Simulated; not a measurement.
An input meant for IrH(CO)4 (C₄HIrO₄) (charge 0, singlet; atoms displaced at random, 0.15 Å in each coordinate).

```yaml
crystal:
  periodic: [false, false, false]
  atoms:
    - {symbol: Ir, position_ang: [0.218544, -0.065625, 0.525899]}
    - {symbol: H, position_ang: [-0.070792, -0.109241, 1.898029]}
    - {symbol: C, position_ang: [-0.228334, -0.214942, -1.854892]}
    - {symbol: O, position_ang: [0.019889, -0.099683, -3.232226]}
    - {symbol: C, position_ang: [1.924656, -0.212419, 0.649201]}
    - {symbol: O, position_ang: [3.087725, -0.049585, 0.894688]}
    - {symbol: C, position_ang: [-1.011096, 1.690775, 0.380123]}
    - {symbol: O, position_ang: [-1.602896, 2.761836, 0.414689]}
    - {symbol: C, position_ang: [-0.648889, -1.874884, 0.433380]}
    - {symbol: O, position_ang: [-1.548476, -2.834320, 0.765435]}
basis:
  gaussian: {orbitals: def2-TZVPP}
total_charge: 4
hamiltonian: {xc: {name: LC-wPBE}}
```

```sh
$ dft run in.yaml --threads 4 --pin off --events-out ev --progress --plain --max-ram 8704MiB
```

It prints (some lines left out):

```
Functional definition: LC-wPBE
1735 factors; their error is unknown
461 factors; integrals over basis functions are off by at most 2.4e-5 eV
mean field evaluation 1: about -15077.0264 eV, gradient 1.3e2 eV
mean field evaluation 2: about -14895.0291 eV, gradient 3.4e2 eV
mean field evaluation 4: about -15105.3837 eV, gradient 4.0e1 eV
mean field evaluation 8: about -15108.6256 eV, gradient 2.1e0 eV
mean field evaluation 16: about -15108.7106 eV, gradient 1.3e-1 eV
mean field evaluation 32: about -15108.7006 eV, gradient 1.4e-3 eV
mean field -15108.70056958 eV, -555.2345048869 hartree, gradient 2.5e-5 eV, S^2 0.000000; 4 other end points of the search recorded, 0 dependent functions left out
reference -15108.70056958 eV, -555.2345048871 hartree; 35, 35 occupied and 283, 283 virtual orbitals, 1735 factors
Total energy: -15108.70056958 eV, -555.2345048871 hartree
```

Something in this input is off. What?

The charge is far from what the species holds (4 typed, 0 meant). Self-consistency was reached. The result belongs to that input, not to the species as meant. This restricted singlet of an open-shell metal wasn't tested against broken symmetry or higher spin.

Time and hardware: the calculation behind this (10 atoms in its input) took 25 s of wall time on 4 threads of Intel Xeon Platinum 8259CL. The host was shared with other jobs. The program was a development build.
